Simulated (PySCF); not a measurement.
## Radial density of Cm⁷⁰⁺ (curium, charge +70)

UHF, [Ar] 3d8, high-spin 3F determinant. All numbers are calculated (PySCF 2.14, the non-relativistic Hamiltonian (point nucleus), in an uncontracted even-tempered set (16 s from 23 bohr⁻², ratio 2.5; 10 p from 30 bohr⁻², ratio 2.5; 7 d from 30 bohr⁻², ratio 2.5; 4 f from 110 bohr⁻², ratio 2.7; 3 g from 170 bohr⁻², ratio 2.7)).

```csv
r (bohr),4πr²ρ (e/bohr),4πr²(ρα − ρβ)
0.000277,0.5811,0.0000
0.000466,1.585,0.0000
0.000783,4.220,0.0000
0.00132,10.78,-0.0001
0.00222,25.66,-0.0002
0.00373,54.39,-0.0005
0.00627,95.04,-0.0007
0.0105,123.0,0.0030
0.0177,115.5,0.0610
0.0298,132.9,0.6839
0.0502,168.4,4.6534
0.0844,123.8,14.7387
0.142,125.1,13.6147
0.239,20.83,1.6392
0.402,0.1709,0.0121
```

A non-relativistic calculation at this Z misses sizeable relativistic shifts. Spin-orbit coupling is strong in this species (close to jj coupling), so the high-spin LS determinant is a model state, not a physical level.
